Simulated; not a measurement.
This geometry of CH2FOSi (6 atoms, charge -1, multiplicity 1) is a first-order saddle point.

Method: RKS B3LYP-D4/def2-SVP.

```xyz
6
Properties=species:S:1:pos:R:3
C -1.149 0.844 -0.992
Si -0.145 -0.275 -0.200
O 1.365 -0.371 0.640
F -0.643 -1.858 -0.004
H -0.653 1.843 -1.021
H 1.226 -0.183 1.577
```

(1) Which two structures does it join? (They come from a converged band through this point; their orientation in space is the band's.)

(2) How far does it lie above each of them?

Answers

(1) No bond is made or broken. The dihedral F4–Si2–O3–H6 goes from -180 to 0°.

Image 0:

```xyz
6
Properties=species:S:1:pos:R:3
C -1.001 0.853 -1.009
Si -0.173 -0.363 -0.173
O 1.029 -0.639 1.036
F -0.470 -1.969 -0.469
H -0.704 1.882 -0.711
H 1.319 0.236 1.326
```

Image 8:

```xyz
6
Properties=species:S:1:pos:R:3
C -1.085 0.940 -1.093
Si -0.132 -0.075 -0.133
O 1.084 -0.108 1.091
F -0.268 -1.744 -0.266
H -0.889 2.018 -0.899
H 1.288 -1.031 1.299
```

(2) 0.123 eV above the first and 0.069 eV above the second. This is the barrier of this one path; another mechanism may lie lower. Limits of this set-up: an anion without diffuse functions, the dipole of an ion depends on the origin.

Time of the run: 73 s on 1 thread of Intel(R) Xeon(R) Platinum 8488C (Sapphire Rapids), with other jobs on the host, peak memory 0.15 GiB.
